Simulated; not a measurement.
Task: These are the eigenvalues of the occupied orbitals of an atom or ion with whole-number occupations (eV). All-electron calculation, scalar-relativistic Kohn-Sham, PBE, spin-polarised, spherical densities, finite nucleus; Fermi nuclear charge, rms radius of each element as measured or else 0.836 A^(1/3) + 0.57 fm. Program: a radial shooting solver on a logarithmic mesh with Libxc functionals.

| orbital | eigenvalue |
|---|---|
| 1s down | -135486.0 |
| 1s up | -135486.0 |
| 2s up | -25967.38 |
| 2s down | -25967.36 |
| 2p up | -21067.67 |
| 2p down | -21067.65 |
| 3s up | -6687.123 |
| 3s down | -6686.616 |
| 3p up | -5346.506 |
| 3p down | -5345.968 |
| 3d up | -4292.485 |
| 3d down | -4292.061 |
| 4s up | -1764.412 |
| 4s down | -1764.091 |
| 4p up | -1327.474 |
| 4p down | -1327.210 |
| 4d up | -926.1874 |
| 4d down | -925.8915 |
| 4f up | -515.2862 |
| 4f down | -514.8055 |
| 5s up | -401.9413 |
| 5s down | -400.3970 |
| 5p up | -263.0667 |
| 5p down | -261.0774 |
| 5d up | -127.4682 |
| 5d down | -125.1248 |
| 6s up | -57.0106 |
| 6s down | -54.8964 |
| 6p up | -24.8227 |
| 6p down | -23.3400 |
| 5f up | -5.0602 |
| 7s up | -4.0540 |
| 7s down | -3.8642 |
| 5f down | -2.8386 |

Which element is it, and in what charge state? The configuration may be excited. Open shells, if any, are filled with parallel spins first.

Result: Z = 98, californium, charge 0: Cf in [Rn] 5f10 7s2. The list shows which subshells hold electrons but not how many an open one holds; the 1s level, -4979 hartree, gives Z - s = 99.8 by -(Z - s)^2/2, which with screening and relativity narrows Z to a few neighbours, and the depths of the outer levels then fix element, charge and occupations together.

The calculation behind this took 0.6 s on one thread (processor not recorded).
